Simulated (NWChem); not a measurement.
|  | SMILES | formula | geometry optimised at |
|---|---|---|---|
| A | F[SiH](Cl)Cl | SiHCl2F | PBE0/def2-SVP |
| B | Cl[SiH](Cl)Br | SiHBrCl2 | PBE0/def2-SVP |
| C | Cl[SiH](I)Cl | SiHICl2 | PBE0/def2-SVP |
| D | [SiH](Cl)(Cl)Cl | SiHCl3 | PBE0/def2-SVP |

Task: Rank by lowest singlet excitation energy, lowest first, as NWChem gives it at PBE/def2-SVPD, TDA; def2 core potentials past Kr.

Result: C (5.00 eV), B (6.08 eV), D (6.74 eV), A (7.49 eV)
